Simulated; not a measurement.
Computed with an electronic-structure code on PBE0-D4/def2-TZVP structures; ΔE is electronic, products minus reactants. CCSD(T)/CBS adds triple-zeta CCSD(T) − MP2 to the extrapolated MP2 energy (def2 sets, frozen cores). Functionals use def2-TZVPP. For Ge outer-core shells are correlated without core-valence functions, which leaves a few kJ/mol of doubt a bond. Scalar relativity is left out up to krypton. One conformer a species, not always the lowest.

Consider the formal exchange of groups at a C–Ge bond: `[CH3][Ge]([OH])([OH])[Cl]` + `C[CH2][ZnH]` → `C[CH2][Zn][CH3]` + `[OH][GeH]([OH])[Cl]`.

Question: Is it downhill or uphill in electronic energy at CCSD(T)/CBS, and by how much? (Best estimate.)

Answer: Computed: Uphill: ΔE = +21.1 kJ/mol.

Question: What do these levels give: LDA (SPW92), BLYP-D4, CAM-B3LYP-D4, MP2/def2-TZVPP, SCS-MP2/def2-TZVPP, CCSD/def2-TZVPP? (Best estimate.)

Answer: Computed: LDA (SPW92) 17.6, BLYP-D4 22.0, CAM-B3LYP-D4 23.3, MP2/def2-TZVPP 20.6, SCS-MP2/def2-TZVPP 21.6, CCSD/def2-TZVPP 24.4 kJ/mol.

Largest T1 diagnostic among the species: 0.013.

At CCSD(T), def2-SVP lies −5.2 kJ/mol from the extrapolated value and def2-TZVPP +2.5 kJ/mol. The D4 term adds +5.7 kJ/mol with B3LYP and +3.1 kJ/mol with PBE0; it sums over pairs of atoms, weighted by their polarisabilities, and B3LYP, whose exchange is more repulsive, gets the larger term.

B3LYP here is the variant with VWN-RPA as its local correlation; programs differ in this.

Wall times of runs on species here (7 to 12 atoms): BLYP-D4/def2-TZVPP single point (4 runs), 1.6 to 8.6 s each on 2 to 4 threads; CCSD(T)/def2-TZVPP single point (2 runs), 2.6 s to 5.1 min each on 2 to 4 threads, plus one NVIDIA H100 GPU for one of the runs. They ran on AMD EPYC 7R13 or Arm Neoverse V2 (where recorded). Some hosts and some GPUs were shared, so the times are rough. The program was a development build.
